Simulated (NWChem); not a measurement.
C2H3NO2Si; SMILES O=C[Si@H]1N=CO1

```xyz
9

O      0.0879     2.6893     0.0533
C     -0.1339     1.5906     0.5281
Si     0.0069    -0.0108    -0.5458
N      1.1931    -1.1978     0.0885
C      0.1211    -1.8584     0.4128
O     -1.0822    -1.2858     0.0468
H     -0.3861     1.4605     1.6287
H     -0.0911     0.2785    -2.0097
H      0.0595    -2.8249     0.9572
```
Atoms are numbered in this order, from 1.

Program: NWChem. Geometry: optimised at PBE-D3(BJ)/def2-SVP. Total energies compare along this basis series because the functional is fixed.

| level | basis functions | energy (Ha) | highest occupied level (eV) | orbital gap (eV) | dipole (D) | relative time |
|---|---|---|---|---|---|---|
| B3LYP/pcseg-1 | 103 | -572.6416 | -7.45 | 4.70 | 1.58 | 4 |
| B3LYP/aug-pcseg-1 | 169 | -572.6636 | -7.51 | 4.65 | 1.69 | 10 |
| B3LYP/pcseg-2 | 226 | -572.8433 | -7.50 | 4.64 | 1.69 | 20 |
| B3LYP/STO-3G | 37 | -565.5379 | -4.22 | 5.27 | 1.39 | 1 |
| B3LYP/def2-SVP | 103 | -572.3919 | -7.26 | 4.68 | 1.44 | 3 |

Relative times are rough (shared machine, one core).
